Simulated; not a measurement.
All-electron atom: Sg II in [Rn] 5f14 6d3 7s2. Method: scalar-relativistic Kohn-Sham, OLYP, spin-unpolarised, spherical densities, finite nucleus; Fermi nuclear charge, rms radius 5.97 fm (estimated from 0.836 A^(1/3) + 0.57 fm); computed with a radial shooting solver on a logarithmic mesh with Libxc functionals.

Radial electron density D(r) = 4 pi r^2 rho(r):

| r (bohr) | D(r) (e/bohr) |
|---|---|
| 0.0008829 | 42.48 |
| 0.001036 | 50.50 |
| 0.001206 | 59.16 |
| 0.001416 | 69.38 |
| 0.001648 | 80.10 |
| 0.001934 | 92.29 |
| 0.002251 | 104.5 |
| 0.002642 | 117.6 |
| 0.003076 | 129.8 |
| 0.003609 | 141.6 |
| 0.004235 | 151.5 |
| 0.004931 | 158.3 |
| 0.005786 | 161.9 |
| 0.006736 | 161.7 |
| 0.007905 | 157.7 |
| 0.009203 | 151.3 |
| 0.0108 | 143.9 |
| 0.01257 | 139.0 |
| 0.01475 | 139.3 |
| 0.01718 | 147.0 |
| 0.02016 | 163.5 |
| 0.02346 | 184.3 |
| 0.02754 | 205.2 |
| 0.03231 | 217.3 |
| 0.03762 | 215.1 |
| 0.04415 | 199.8 |
| 0.05139 | 181.6 |
| 0.06031 | 172.6 |
| 0.07021 | 181.2 |
| 0.08239 | 202.3 |
| 0.09592 | 215.4 |
| 0.1126 | 204.9 |
| 0.131 | 175.2 |
| 0.1538 | 147.6 |
| 0.1805 | 145.4 |
| 0.2101 | 159.8 |
| 0.2465 | 162.7 |
| 0.287 | 137.5 |
| 0.3368 | 96.47 |
| 0.3921 | 69.36 |
| 0.4601 | 62.45 |
| 0.5357 | 63.89 |
| 0.6286 | 59.48 |
| 0.7318 | 48.51 |
| 0.8588 | 35.95 |
| 0.9997 | 26.52 |
| 1.173 | 19.02 |
| 1.377 | 13.00 |
| 1.603 | 8.550 |
| 1.881 | 5.352 |
| 2.19 | 3.512 |
| 2.57 | 2.311 |
| 2.991 | 1.485 |
| 3.51 | 0.8187 |
| 4.087 | 0.3967 |
| 4.796 | 0.1544 |
| 5.583 | 0.05086 |
| 6.552 | 0.01164 |
| 7.627 | 0.002023 |
| 8.951 | 0.0002123 |

D(r) has 5 maxima, at r = 0.00617, 0.0342, 0.0982, 0.233, 0.536 bohr, and minima at 0.0136, 0.0603, 0.168, 0.456 bohr, inside which lie 1.80, 10.60, 30.25, 63.09 electrons.

Run time: the calculation behind this needed 0.19 s of wall time on one thread (processor not recorded).
